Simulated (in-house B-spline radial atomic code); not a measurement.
**Ionising Lr+ with different functionals**

Computed with an all-electron radial atomic-structure program (B-spline basis): four-component Dirac-Coulomb Hamiltonian, Fermi nucleus of rms radius 5.94651 fm, spin-restricted, spherical fractional occupations for the functionals, and exact exchange of hybrids averaged over the configuration. The ionisation energy is the difference of two self-consistent energies, [Rn] 5f14 7s2 → [Rn] 5f14 7s1, without Breit or QED terms; ε is the level of the shell that loses the electron (mean over j).

```tsv
method	rung	ΔSCF (eV)	-ε(7s) (eV)
BHandHLYP	global hybrid	14.32	12.73
B3LYP	global hybrid	14.77	12.09
B97-1	global hybrid	14.53	11.94
wB97X	range-separated hybrid	14.62	14.25
```

Question: Among the functionals, which spreads more, the ΔSCF values or the orbital energies?

Answer: The orbital energies: ΔSCF values span about 0.45 eV and the orbital energies 2.31 eV; here energy differences depend much less on the functional than eigenvalues do.

Question: How do they compare with the NIST value?

Answer: NIST lists 14.54 eV ± 0.04 (tabulated theory, ground level to ground level). Errors run from -0.22 to +0.23 eV; B97-1 is closest (-0.01 eV), but part of that can be cancellation, since the calculations leave out Breit-QED terms, spin polarisation.

Time and hardware: 4 timed runs behind this took 5.8 to 25 s of wall time each, on one thread (processor not recorded).
